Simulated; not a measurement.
A nudged elastic band was laid between two geometries of CH3BClFO (8 atoms, charge 0, multiplicity 1).

All numbers below come from an electronic-structure code, RKS LDA/def2-SVP.

```yaml
movable_images: 5
climbing_image: yes
spring: 5.0 eV/Å²
optimiser: quadratic models (default)
start_path: IDPP
force_threshold: 0.05 eV/Å
iteration_limit: 60
end_points: relaxed
```

Image 0:

```xyz
8
Properties=species:S:1:pos:R:3
O 0.296 1.241 1.155
B 0.342 -0.010 0.664
Cl 1.110 -1.231 1.646
C -0.261 -0.389 -0.738
F -0.124 -1.701 -1.070
H -0.143 1.884 0.566
H 0.219 0.253 -1.524
H -1.347 -0.105 -0.754
```

Image 6:

```xyz
8
Properties=species:S:1:pos:R:3
O 0.039 1.428 0.732
B 0.226 0.121 0.486
Cl 1.044 -0.907 1.656
C -0.304 -0.466 -0.863
F -0.075 -1.800 -1.018
H 0.402 1.709 1.595
H 0.162 0.108 -1.706
H -1.401 -0.249 -0.939
```

Task: Which bonds break or form, and what moves?

Result: No bond is made or broken. The dihedral H6–O1–B2–Cl3 goes from 180 to 0°.

Task: Give the energies along the band, and the barrier.

Result: The run converged. The highest image is number 3 of 0 to 6, 8.6 kcal/mol above the first end and 11.5 kcal/mol above the last; the last end lies 3.0 kcal/mol below the first. A vibrational analysis at the climbing image gives one clearly imaginary mode, 630i cm⁻¹: a first-order saddle point.

```
image  path coordinate (Å)  energy (kcal/mol)  dihedral H6–O1–B2–Cl3 (°)
    0                 0.00                0.0                        180
    1                 0.36                0.4                        171
    2                 0.73                4.8                        138
    3                 1.09                8.6                         96
    4                 1.43                4.8                         55
    5                 1.78               -0.9                         19
    6                 2.13               -3.0                          0
```

Task: What is the geometry of the highest image?

Result: 
```xyz
8
Properties=species:S:1:pos:R:3
O -0.070 1.290 1.030
B 0.255 0.054 0.598
Cl 1.243 -0.999 1.598
C -0.319 -0.502 -0.748
F 0.058 -1.770 -1.065
H 0.409 2.097 0.787
H -0.047 0.204 -1.577
H -1.437 -0.432 -0.680
```

Task: What are the harmonic wavenumbers there?

Result: 630i, 106, 153, 354, 365, 475, 574, 612, 807, 1054, 1154, 1193, 1265, 1349, 1421, 2892, 2931, 3865 cm⁻¹.

Time of the run: 110 s on 1 thread of Arm Neoverse N1 (shared host), peak memory 0.12 GiB.
